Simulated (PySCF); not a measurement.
**Frontier levels across methods**

Species: DMI[e], C₅H₁₀N₂O.
SMILES with atom numbers: `[CH3:1][N:2]1[CH2:3][CH2:4][N:5]([CH3:6])[C:7]1=[O:8]` (hydrogens: H9, H10, H11 on C1; H12, H13 on C3; H14, H15 on C4; H16, H17, H18 on C6)

Structure used (PBE0-D3(BJ)/def2-SVP), in Å, numbered top down from 1:
```xyz
18
C5H10N2O angstrom
C     -2.4045   -0.5744    0.3248
N     -1.1023   -0.1337   -0.0710
C     -0.8257    1.2273   -0.4500
C      0.6875    1.1971   -0.6811
N      1.0977    0.0871    0.1387
C      2.4499   -0.3770    0.1902
C      0.0378   -0.7607    0.3912
O      0.0969   -1.8504    0.9190
H     -3.1023   -0.5781   -0.5283
H     -2.8347    0.0624    1.1215
H     -2.3067   -1.5984    0.7101
H     -1.3823    1.5271   -1.3522
H     -1.0956    1.9335    0.3617
H      1.1767    2.1371   -0.3800
H      0.9291    1.0196   -1.7491
H      2.8597   -0.5784   -0.8181
H      3.1050    0.3558    0.6889
H      2.4592   -1.3131    0.7648
```

Basis pcSseg-1 throughout (PySCF), one geometry. The structure is a single PBE0-D3(BJ)/def2-SVP conformer in the gas phase; no vibrational or solvent corrections.

Task: How do the orbital energies, the gap and the dipole change with the method?

Result: 
| method | kind | HOMO (eV) | LUMO (eV) | gap (eV) | μ (D) | SCF cycles |
| --- | --- | --- | --- | --- | --- | --- |
| BLYP | GGA | -5.06 | 0.38 | 5.44 | 3.76 | 15 |
| B97-D | GGA | -5.19 | 0.54 | 5.73 | 3.81 | 15 |
| B97-2 | global hybrid | -6.26 | 1.25 | 7.51 | 3.96 | 13 |
| B3LYP | global hybrid | -6.29 | 0.88 | 7.17 | 3.93 | 14 |
| PBE0 | global hybrid | -6.50 | 1.22 | 7.72 | 3.97 | 14 |
| mPW1PW91 | global hybrid | -6.54 | 1.24 | 7.78 | 3.99 | 14 |
| LC-wPBE | range-separated hybrid | -9.18 | 3.40 | 12.57 | 4.06 | 14 |

The HOMO spans 4.12 eV, from BLYP down to LC-wPBE, and the gap runs from 5.44 eV (BLYP) to 12.57 eV (LC-wPBE). Over the methods BLYP (0 %), B97-D (0 %), B97-2 (21 %), B3LYP (20 %), PBE0 (25 %), mPW1PW91 (25 %), a straight line through the gap against the share of exact exchange rises by 0.86 eV for each 10 % (correlation coefficient 0.993). The dipole ranges from 3.76 D (BLYP) to 4.06 D (LC-wPBE). This basis has no diffuse functions.

The vertical ΔSCF ionisation energy at CAM-B3LYP/def2-SVPD is 8.57 eV; −ε(HOMO) comes closest to it with LC-wPBE (9.18 eV).

Time and hardware: 8 timed runs behind this (inputs of 18 atoms) took 19 s to 3.1 min of wall time each (median 25 s), on one thread (processor not recorded). For example: mPW1PW91/pcSseg-1 NMR shielding, 19 s; B97-2/pcSseg-1 NMR shielding, 22 s; B3LYP/pcSseg-1 NMR shielding, 23 s; BLYP/pcSseg-1 NMR shielding, 27 s; LC-wPBE/pcSseg-1 NMR shielding, 46 s; TDDFT CAM-B3LYP/def2-SVPD, 3.1 min. This isn't a like-for-like benchmark.
